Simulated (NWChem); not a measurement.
Molecule: C2H4BFO2; SMILES OB1OC[C@H]1F

```xyz
10

O      0.9978     1.8297    -0.0472
B      0.1591     0.7762     0.0680
O     -1.1859     0.7948    -0.2231
C     -1.2851    -0.6509     0.0051
C      0.1811    -0.7787     0.4724
F      0.9652    -1.6448    -0.2860
H      1.9078     1.6035     0.1901
H     -1.4846    -1.1798    -0.9313
H     -2.0626    -0.8673     0.7445
H      0.2857    -1.0528     1.5281
```
Atoms are numbered in this order, from 1.

Results from NWChem. Medium grid unless said otherwise, to which SCAN and Minnesota functionals are sensitive. Geometry: optimised at B3LYP/6-31G* (spherical d). Hybrids' shares of exact exchange are those that their runs print; pure functionals count as 0. The functionals differ in more than this share.

| row | share of exact exchange | orbital gap (eV) |
|---|---|---|
| PBE/def2-TZVP | 0.00 | 5.93 |
| LDA (Slater exchange, VWN5)/def2-TZVP | 0.00 | 5.80 |
| B3LYP/def2-TZVP | 0.20 | 8.08 |
| PBE0/def2-TZVP | 0.25 | 8.56 |
| M06-2X/def2-TZVP | 0.54 | withheld |

Q: Fit a straight line of the last column on the one before it, predict the withheld value, and compare with the run.

A: 
1. Means of the 4 shown rows: x = 0.113, y = 7.093. Slope Σ(x − x̄)(y − ȳ)/Σ(x − x̄)² = 0.5644/0.05188 = 10.88; intercept 5.869.
2. The shown rows scatter about the line by 0.051 (root mean square); the largest residual is -0.07, at LDA (Slater exchange, VWN5)/def2-TZVP.
3. At x = 0.54 (M06-2X/def2-TZVP; beyond the shown range) the line gives 11.74.
4. The run gives 10.88, -0.86 from the line, 16.7 times the scatter.
